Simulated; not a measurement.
Geometry (Å), basis def2-TZVP:
```xyz
3

C      0.00916     0.00856    -0.00706
Te    -0.02589    -0.02465     1.89769
Te     0.05022     0.04718    -1.91061
```

Output of a run of the program:

```
Functional definition: B3LYP
integrals: 0.05 GiB planned
1026 factors; their error is unknown
mean field: 0.48 GiB planned
mean field evaluation 1: about -15619.5041 eV, gradient 5.9e1 eV
mean field evaluation 2: about -15576.3716 eV, gradient 1.3e2 eV
mean field evaluation 4: about -15627.1442 eV, gradient 1.1e1 eV
mean field evaluation 8: about -15627.4737 eV, gradient 1.9e-2 eV
mean field evaluation 16: about -15627.6719 eV, gradient 1.2e-4 eV
mean field -15627.67194901 eV, -574.3063513095 hartree, gradient 1.7e-5 eV, S^2 0.000000; 0 other end points of the search recorded, 0 dependent functions left out
the calculation of the forces begins
reference -15627.67214035 eV, -574.3063583411 hartree; 27, 27 occupied and 104, 104 virtual orbitals, 1026 factors
relax step   1: F+E_penalty+E_count = -15627.88016459 eV  Δ(F+E_penalty+E_count) = +0.000e0 eV  max|allowed force component| = 6.089e-2 eV/Å  Δτ_max = 0.0000 Å  (33 SCF iters, accepted)
these checks for a lower state are left out or cut short: starts, cluster_reference, orbital_swaps, neighbouring_geometries, increment
integrals: 0.05 GiB planned
1026 factors; their error is unknown
mean field: 0.48 GiB planned
mean field -15627.67190733 eV, -574.3063497779 hartree, gradient 8.0e-6 eV, S^2 0.000000; 0 other end points of the search recorded, 0 dependent functions left out
the calculation of the forces begins
reference -15627.67209863 eV, -574.3063568081 hartree; 27, 27 occupied and 104, 104 virtual orbitals, 1026 factors
relax step   2: F+E_penalty+E_count = -15627.88026436 eV  Δ(F+E_penalty+E_count) = -9.977e-5 eV  max|allowed force component| = 3.103e-3 eV/Å  Δτ_max = 0.0020 Å  (36 SCF iters, accepted)
these checks for a lower state are left out or cut short: starts, cluster_reference, orbital_swaps, neighbouring_geometries, increment
integrals: 0.05 GiB planned
1026 factors; their error is unknown
mean field: 0.48 GiB planned
mean field evaluation 32: about -15627.6719 eV, gradient 2.7e-4 eV
mean field -15627.67191375 eV, -574.3063500138 hartree, gradient 1.3e-5 eV, S^2 0.000000; 0 other end points of the search recorded, 0 dependent functions left out
the calculation of the forces begins
reference -15627.67210505 eV, -574.3063570440 hartree; 27, 27 occupied and 104, 104 virtual orbitals, 1026 factors
relax step   3: F+E_penalty+E_count = -15627.88026698 eV  Δ(F+E_penalty+E_count) = -2.624e-6 eV  max|allowed force component| = 5.684e-4 eV/Å  Δτ_max = 0.0008 Å  (37 SCF iters, accepted)
integrals: 0.05 GiB planned
1026 factors; their error is unknown
mean field: 0.48 GiB planned
mean field -15627.67191375 eV, -574.3063500138 hartree, gradient 2.3e-5 eV, S^2 0.000000; 1 other end points of the search recorded, 0 dependent functions left out
the calculation of the forces begins
reference -15627.67210505 eV, -574.3063570440 hartree; 27, 27 occupied and 104, 104 virtual orbitals, 1026 factors
Total energy: -15627.88045829 eV, -574.3140138842 hartree
Atom 0 at     0.011037     0.010253    -0.006664 Å, force     0.000503     0.000453    -0.000104 eV/Å
Atom 1 at    -0.026798    -0.025462     1.895931 Å, force    -0.000262    -0.000236     0.000568 eV/Å
Atom 2 at     0.049247     0.046307    -1.909249 Å, force    -0.000241    -0.000217    -0.000464 eV/Å
Dipole moment:     0.000077     0.000069     0.000009 e Å
```

Question: Write an input that produces this run.

Answer: This is not unique; one that fits is 
Input:
```yaml
crystal:
  periodic: [false, false, false]
  atoms:
    - {symbol: C, position_ang: [0.00915905, 0.00856128, -0.00705917]}
    - {symbol: Te, position_ang: [-0.02589016, -0.02464586, 1.89769183]}
    - {symbol: Te, position_ang: [0.05021706, 0.04718199, -1.91061405]}
basis:
  gaussian:
    orbitals: def2-TZVP
hamiltonian:
  xc: b3lyp
  dispersion: d3bj
relax: {f_tol: 0.002, max_steps: 150}
```
